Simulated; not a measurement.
Ideal-gas functions of BClH$_{3}$Sb, SMILES `Cl[BH][SbH2]` at 600 K and 1 bar, from a frequency run at PBE0-D4/def2-TZVP.

Molar mass 171.05 g/mol, point group C1 (symmetry number 1), electronic degeneracy 1, moments of inertia 18.195, 353.347, 366.207 u Å². Harmonic wavenumbers (cm⁻¹, unscaled): 126, 164, 408, 464, 602, 736, 826, 859, 1040, 1975, 1987, 2644.

Use S(trans) = R[1.5 ln M + 2.5 ln T − 1.1517]; rotational temperatures θ = 24.2544 K / I; S(rot) = R[ln(√π/σ · √(T³/θAθBθC)) + 1.5]; for each mode x = 1.438777 ν̃/T, S = R[x/(eˣ − 1) − ln(1 − e⁻ˣ)] and H = RT x/(eˣ − 1); 1 cm⁻¹ = 0.0119627 kJ/mol; R = 8.31446 J/(mol·K).

Task: By hand: the entropy, in J/(mol·K).

Result: Translation 187.5. Rotation: θ = 1.333, 0.0686, 0.0662 K, giving 118.2. Vibration, mode by mode: 18.30, 16.13, 8.82, 7.84, 5.95, 4.59, 3.87, 3.64, 2.58, 0.42, 0.41, 0.11, in all 72.7. Electronic 0.0. Sum 378.4 J/(mol·K).

Task: By hand: H − E and G − E in kJ/mol, counted from the electronic energy.

Result: Zero-point energy ½ × 11831 × 0.0119627 = 70.8; thermal vibration 22.7; translation, rotation and pV give 4 RT = 20.0. H − E = 113.5 kJ/mol, and G − E = 113.5 − 600 × 378.4/1000 = -113.5 kJ/mol.

Vibration gives 19 % of the entropy, 18.3 J/(mol·K) of it from the mode under 150 cm⁻¹: soft modes count most, and the harmonic formula is weakest for them. The sum counts one conformer and one mirror image; others add a mixing term.

Wall times of runs on this molecule (6 atoms): PBE0-D4/def2-TZVP relaxation, 17 s; PBE0-D4/def2-TZVP vibrational analysis, 54 s. They ran on 2 threads of Arm Neoverse V2. The hosts were shared, and the program was a development build.
